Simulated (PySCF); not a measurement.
Isomers of C7H9NO.

All values: PBE0/pcSseg-1 (PySCF) at GFN2-xTB geometries, gas phase, one conformer each.

(1) Rank by HOMO energy, highest first.
A. `[cH:1]1[cH:2][cH:3][n:4]([C@@H:5]2[CH2:6][CH2:7][O:8]2)[cH:9]1` with C3–N4–C5–C6 52°
B. `[H]/[N:1]=[CH:2]/[C@H:3]1[CH2:4][CH:5]=[CH:6][C:7](=[O:8])[CH2:9]1` with N1–C2–C3–C4 116°, C2–C3–C4–C5 74°, C3–C4–C5–C6 19°, C5–C6–C7–O8 -173°, C6–C7–C9–C3 -38°
C. `[CH:1]#[C:2][C:3](=[O:4])[NH:5][CH2:6][CH2:7][CH:8]=[CH2:9]` with C2–C3–N5–C6 178°, C3–N5–C6–C7 -115°, N5–C6–C7–C8 66°, C6–C7–C8–C9 119°
D. `[H]/[N:9]=[CH:8]\[C:7]#[C:6][CH2:5][C:2](=[CH2:1])[CH2:3][OH:4]` with C1–C2–C3–O4 -10°, C2–C3–O4–H -58°, C1–C2–C5–C6 113°
E. `[CH2:1]=[C:2]=[C:3]=[CH:4][C:5](=[O:6])[N:7]([CH3:8])[CH3:9]` with C3–C4–C5–O6 23°, C4–C5–N7–C8 -174°
F. `[CH3:1][C:2]#[C:3][C@H:4]1[CH2:5][NH:6][C:7](=[O:8])[CH2:9]1` with C3–C4–C5–N6 148°, C4–C5–N6–C7 -18°, C5–N6–C7–O8 -177°, N6–C7–C9–C4 15°

(2) Rank by the lowest IAO charge on any atom, highest value first.
A. `[CH2:1]=[CH:2][C:3](=[CH2:4])/[CH:5]=[CH:6]/[C:7]([NH2:8])=[O:9]` with C1–C2–C3–C4 149°, C2–C3–C5–C6 -27°, C5–C6–C7–N8 179°, C6–C7–N8–H 180° and -1°
B. `[CH2:1]=[CH:2][c:3]1[o:4][n:5][cH:6][c:7]1[CH2:8][CH3:9]` with C1–C2–C3–O4 -1°, C6–C7–C8–C9 -94°
C. `[CH3:1][O:2][CH2:3][c:4]1[cH:5][cH:6][cH:7][n:8][cH:9]1` with C1–O2–C3–C4 -179°, O2–C3–C4–C5 -26°
D. `[H]/[N:1]=[CH:2]/[C@H:3]1[CH2:4][CH:5]=[CH:6][C:7](=[O:8])[CH2:9]1` with N1–C2–C3–C4 116°, C2–C3–C4–C5 74°, C3–C4–C5–C6 19°, C5–C6–C7–O8 -173°, C6–C7–C9–C3 -38°
E. `[H]/[N:9]=[CH:8]\[C:7]#[C:6][CH2:5][C:2](=[CH2:1])[CH2:3][OH:4]` with C1–C2–C3–O4 -10°, C2–C3–O4–H -58°, C1–C2–C5–C6 113°
F. `[CH:1]#[C:2][C:3](=[O:4])[NH:5][CH2:6][CH2:7][CH:8]=[CH2:9]` with C2–C3–N5–C6 178°, C3–N5–C6–C7 -115°, N5–C6–C7–C8 66°, C6–C7–C8–C9 119°

(3) Rank by dipole moment, lowest first.
A. `[H]/[N:1]=[CH:2]/[C@H:3]1[CH2:4][CH:5]=[CH:6][C:7](=[O:8])[CH2:9]1` with N1–C2–C3–C4 116°, C2–C3–C4–C5 74°, C3–C4–C5–C6 19°, C5–C6–C7–O8 -173°, C6–C7–C9–C3 -38°
B. `[CH3:1][C:2]#[C:3][C@H:4]1[CH2:5][NH:6][C:7](=[O:8])[CH2:9]1` with C3–C4–C5–N6 148°, C4–C5–N6–C7 -18°, C5–N6–C7–O8 -177°, N6–C7–C9–C4 15°
C. `[CH2:1]=[CH:2][C@@H:3]1[CH:4]=[CH:5][C@H:6]1[NH:7][CH:8]=[O:9]` with C1–C2–C3–C4 -137°, C5–C6–N7–C8 -134°, C6–N7–C8–O9 0°
D. `[CH:1]#[C:2][C:3](=[O:4])[N:5]([CH3:6])[CH:7]1[CH2:8][CH2:9]1` with C2–C3–N5–C6 174°, C3–N5–C7–C8 -133°
E. `[H]/[N:9]=[CH:8]\[C:7]#[C:6][CH2:5][C:2](=[CH2:1])[CH2:3][OH:4]` with C1–C2–C3–O4 -10°, C2–C3–O4–H -58°, C1–C2–C5–C6 113°
F. `[CH3:1][O:2][CH2:3][c:4]1[cH:5][cH:6][cH:7][n:8][cH:9]1` with C1–O2–C3–C4 -179°, O2–C3–C4–C5 -26°

## Answers

(1) A (-6.16 eV), E (-6.88 eV), F (-7.03 eV), B (-7.25 eV), C (-7.37 eV), D (-7.71 eV).

(2) C (-0.388 e), B (-0.412 e), D (-0.432 e), F (-0.472 e), A (-0.513 e), E (-0.539 e).

(3) E (2.44 D), F (2.69 D), A (3.21 D), C (3.80 D), D (4.19 D), B (4.37 D).

All values together:

| SMILES | μ (D) | HOMO (eV) | LUMO (eV) | lowest IAO charge (e) | highest IAO charge (e) | lowest Hirshfeld charge (e) | highest Hirshfeld charge (e) |
| --- | --- | --- | --- | --- | --- | --- | --- |
| COCc1cccnc1 | 2.69 | -7.25 | -0.63 | -0.388 (O) | +0.169 (H) | -0.166 (N) | +0.054 (H) |
| C=CC(=C)/C=C/C(N)=O | 3.69 | -6.77 | -1.61 | -0.513 (O) | +0.434 (C) | -0.301 (O) | +0.160 (C) |
| c1ccn([C@@H]2CCO2)c1 | 2.77 | -6.16 | 0.73 | -0.423 (O) | +0.193 (C) | -0.169 (O) | +0.102 (C) |
| C#CC(=O)NCCC=C | 3.90 | -7.37 | -0.86 | -0.472 (O) | +0.418 (C) | -0.271 (O) | +0.176 (C) |
| C=Cc1oncc1CC | 3.38 | -6.77 | -1.38 | -0.412 (C) | +0.174 (H) | -0.118 (N) | +0.070 (H) |
| CC#C[C@H]1CNC(=O)C1 | 4.37 | -7.03 | 0.91 | -0.498 (O) | +0.435 (C) | -0.312 (O) | +0.166 (C) |
| C=C[C@@H]1C=C[C@H]1NC=O | 3.80 | -7.20 | -0.27 | -0.484 (O) | +0.306 (C) | -0.285 (O) | +0.135 (H) |
| C#CC(=O)N(C)C1CC1 | 4.19 | -7.18 | -0.82 | -0.478 (O) | +0.408 (C) | -0.275 (O) | +0.172 (C) |
| [H]/N=C\C#CCC(=C)CO | 2.44 | -7.71 | -1.32 | -0.539 (O) | +0.350 (H) | -0.220 (O/N) | +0.164 (H) |
| [H]/N=C/[C@H]1CC=CC(=O)C1 | 3.21 | -7.25 | -1.66 | -0.432 (N) | +0.365 (C) | -0.244 (O) | +0.149 (C) |
| CCOc1cccnc1 | 2.03 | -6.81 | -0.67 | -0.422 (C) | +0.175 (C) | -0.163 (N) | +0.070 (C) |
| C=C=C=CC(=O)N(C)C | 3.43 | -6.88 | -2.13 | -0.506 (O) | +0.410 (C) | -0.291 (O) | +0.158 (C) |

Conformers: `[CH3:1][O:2][CH2:3][c:4]1[cH:5][cH:6][cH:7][n:8][cH:9]1` with C1–O2–C3–C4 -179°, O2–C3–C4–C5 -26°; `[CH2:1]=[CH:2][C:3](=[CH2:4])/[CH:5]=[CH:6]/[C:7]([NH2:8])=[O:9]` with C1–C2–C3–C4 149°, C2–C3–C5–C6 -27°, C5–C6–C7–N8 179°, C6–C7–N8–H 180° and -1°; `[cH:1]1[cH:2][cH:3][n:4]([C@@H:5]2[CH2:6][CH2:7][O:8]2)[cH:9]1` with C3–N4–C5–C6 52°; `[CH:1]#[C:2][C:3](=[O:4])[NH:5][CH2:6][CH2:7][CH:8]=[CH2:9]` with C2–C3–N5–C6 178°, C3–N5–C6–C7 -115°, N5–C6–C7–C8 66°, C6–C7–C8–C9 119°; `[CH2:1]=[CH:2][c:3]1[o:4][n:5][cH:6][c:7]1[CH2:8][CH3:9]` with C1–C2–C3–O4 -1°, C6–C7–C8–C9 -94°; `[CH3:1][C:2]#[C:3][C@H:4]1[CH2:5][NH:6][C:7](=[O:8])[CH2:9]1` with C3–C4–C5–N6 148°, C4–C5–N6–C7 -18°, C5–N6–C7–O8 -177°, N6–C7–C9–C4 15°; `[CH2:1]=[CH:2][C@@H:3]1[CH:4]=[CH:5][C@H:6]1[NH:7][CH:8]=[O:9]` with C1–C2–C3–C4 -137°, C5–C6–N7–C8 -134°, C6–N7–C8–O9 0°; `[CH:1]#[C:2][C:3](=[O:4])[N:5]([CH3:6])[CH:7]1[CH2:8][CH2:9]1` with C2–C3–N5–C6 174°, C3–N5–C7–C8 -133°; `[H]/[N:9]=[CH:8]\[C:7]#[C:6][CH2:5][C:2](=[CH2:1])[CH2:3][OH:4]` with C1–C2–C3–O4 -10°, C2–C3–O4–H -58°, C1–C2–C5–C6 113°; `[H]/[N:1]=[CH:2]/[C@H:3]1[CH2:4][CH:5]=[CH:6][C:7](=[O:8])[CH2:9]1` with N1–C2–C3–C4 116°, C2–C3–C4–C5 74°, C3–C4–C5–C6 19°, C5–C6–C7–O8 -173°, C6–C7–C9–C3 -38°; `[CH3:1][CH2:2][O:3][c:4]1[cH:5][cH:6][cH:7][n:8][cH:9]1` with C1–C2–O3–C4 180°, C2–O3–C4–C5 180°; `[CH2:1]=[C:2]=[C:3]=[CH:4][C:5](=[O:6])[N:7]([CH3:8])[CH3:9]` with C3–C4–C5–O6 23°, C4–C5–N7–C8 -174°.

Cost: 12 timed runs behind this (PBE0/pcSseg-1 NMR shielding; inputs of 18 atoms) needed 23 s to 2.2 min of wall time each (median 51 s), on one thread of various Arm Neoverse and Intel Xeon processors (where recorded). Some hosts were shared with other jobs, which can slow a run.
